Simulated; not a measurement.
Reactions of `OBB[SiH3]`.

Isolated molecules relaxed with PBE0-D4/def2-TZVP; ΔE leaves out vibrations. CCSD(T)/CBS adds triple-zeta CCSD(T) − MP2 to the extrapolated MP2 energy (def2 sets, frozen cores). This one scheme is used for every species. DFT in def2-TZVPP. Elements past krypton have def2 core potentials. For Te outer-core shells are correlated without core-valence functions, which leaves a few kJ/mol of doubt a bond. One conformer a species, not always the lowest.

```tsv
reaction	PBE0-D4 (kJ/mol)	CCSD/CBS(def2) (kJ/mol)	r2SCAN-D4 (kJ/mol)	MP2/CBS(def2) (kJ/mol)
`OBB[SiH3]` + `[CH3][Al]([CH3])[F]` → `[CH3][Al]([CH3])[BH][SiH3]` + `OBF`	46	53	51	57
`OBB[SiH3]` + H₂O → `OB[SiH3]` + `BO`	-145	-148	-149	-153
`OBB[SiH3]` + `NP[TeH]` → `NPB[SiH3]` + `OB[TeH]`	-65	-59	-70	-71
`OBB[SiH3]` → `BBO` + `[SiH2]`	248	223	255	242
`OBB[SiH3]` + `O=CNCF` → `O=CNC(F)[SiH3]` + `BBO`	27	19	24	14
`OBB[SiH3]` + `CC#CNC` → `CC#CBO` + `CNB[SiH3]`	-269	-280	-278	-292
`OBB[SiH3]` + `C=C(F)[SiH2]O` → `OBB(F)[SiH3]` + `C=C[SiH2]O`	-186	-196	-183	-202
`OBB[SiH3]` + H₂S → `OBBS` + SiH₄	-109	-108	-111	-119
`OBB[SiH3]` → `B[SiH2]BO`	8	9	8	8
`OBB[SiH3]` + CH₃SH → `CSB[SiH3]` + `BO`	-129	-126	-132	-142
```

(1) Give the CCSD(T)/CBS values in the same order. (Best estimate.)

Largest T1 diagnostic: 0.017, for `NPB[SiH3]`.

## Answers

(1) The program gave: 52, -149, -66, 228, 19, -284, -196, -111, 7, -132 kJ/mol.

Wall-clock times of runs on species here (3 to 15 atoms): PBE0-D4/def2-TZVPP single point (26 runs), 0.2 to 6.5 s each; PBE0-D4/def2-TZVP vibrational analysis (21 runs), 0.8 s to 4 min each. They ran on 2 to 4 threads of various AMD EPYC, Arm Neoverse and Intel Xeon processors (where recorded). Some hosts were shared, so the times are rough. The program was a development build.
